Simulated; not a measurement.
The gradient vanishes at this geometry of [AsH4]−.

```xyz
5

As    -0.3643     0.0000    -0.3559
H     -0.4132     0.0000     1.1771
H      1.1671     0.0000    -0.4406
H     -0.1949     1.8689    -0.1904
H     -0.1949    -1.8689    -0.1904
```
Charge -1, spin multiplicity 1.

Task: Is this stationary point a minimum or a saddle point for PBE-D3(BJ)/def2-TZVPD, restricted as run? Give the evidence from the Hessian.

Result: Minimum. Vibrational wavenumbers (cm⁻¹): 611, 679, 716, 855, 883, 891, 1186, 2091, 2120. The finite-difference Hessian keeps the D3 coordination weights fixed.
